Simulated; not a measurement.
All-electron atom: Db+ in [Rn] 5f14 6d4 (not the ground configuration). Calculated with a radial shooting solver on a logarithmic mesh with Libxc functionals: scalar-relativistic Kohn-Sham, Wu-Cohen GGA, spin-unpolarised, spherical densities, finite nucleus; Fermi nuclear charge, rms radius 5.96 fm (estimated from 0.836 A^(1/3) + 0.57 fm).

Unscreened Slater integrals over Kohn-Sham orbitals (eV).

integral     value
F0(6d,6d)   10.312
F2(6d,6d)   5.2984
F4(6d,6d)   3.4615
F0(6d,5f)   13.256
F2(6d,5f)   3.5637
F4(6d,5f)   1.7280
G1(6d,5f)   1.5042
G3(6d,5f)   1.2020
G5(6d,5f)  0.92635
F0(6d,6p)   12.463
F2(6d,6p)   5.5642
G1(6d,6p)   5.9005
G3(6d,6p)   3.6637
F0(6d,6s)   12.999
G2(6d,6s)   2.5407
F0(5f,5f)   27.458
F2(5f,5f)   13.738
F4(5f,5f)   9.0387
F6(5f,5f)   6.6670
F0(5f,6p)   20.113
F2(5f,6p)   8.3208
G2(5f,6p)   4.7302
G4(5f,6p)   3.5915
F0(5f,6s)   23.906
G3(5f,6s)   6.8750
F0(6p,6p)   17.285
F2(6p,6p)   9.4319
F0(6p,6s)   19.116
G1(6p,6s)   11.370
F0(6s,6s)   22.005

Derived for the open shells (J is the average intra-shell exchange parameter used in DFT+U). 6d: Racah B = F2/49 - 5 F4/441 = 0.06888 eV, C = 35 F4/441 = 0.2747 eV, C/B = 3.99, F4/F2 = 0.653, J = (F2 + F4)/14 = 0.6257 eV.

The run behind this took 0.26 s of wall time on one thread (processor not recorded).
